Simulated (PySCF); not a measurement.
**Es⁸⁴⁺: ionisation energy**

Es⁸⁴⁺ [Ne] 3s2 3p3 (4S) → Es⁸⁵⁺ [Ne] 3s2 3p2 (3P), as a difference of total energies. Computed with PySCF 2.14 in an even-tempered Gaussian basis (16 s from 32 bohr⁻², ratio 2.5; 13 p from 42 bohr⁻², ratio 2.5; 4 d from 160 bohr⁻², ratio 2.7; 4 f from 240 bohr⁻², ratio 2.7), with the spin-free X2C one-electron Hamiltonian (Gaussian nucleus). Correlated levels: outer shells: 1s2 frozen; virtual orbitals above 40 to 60 times the deepest correlated orbital energy dropped. The calculations carry no spin-orbit coupling.

```tsv
method	ionisation energy (eV)
UHF	12577.8
LDA	12575.5
PBE	12577.7
PBE0	12578.1
r2SCAN	12580.3
PBEsol	12576.4
MN15	12585.1
MP2 (outer shells)	12578.7
SCS-MP2 (outer shells)	12578.4
```

Spin-orbit coupling is strong in these open shells (close to jj coupling). The scalar numbers leave it out and a first-order estimate fails, so it can dominate the gap to the real levels.

The ground level that NIST lists for one species does not belong to the high-spin term computed here, so part of any gap is the choice of state.

Breit and QED terms and the two-electron picture change are absent.

For comparison: 12110 ± 200 eV (theoretical estimate listed by NIST; NIST Atomic Spectra Database, ionization energies).
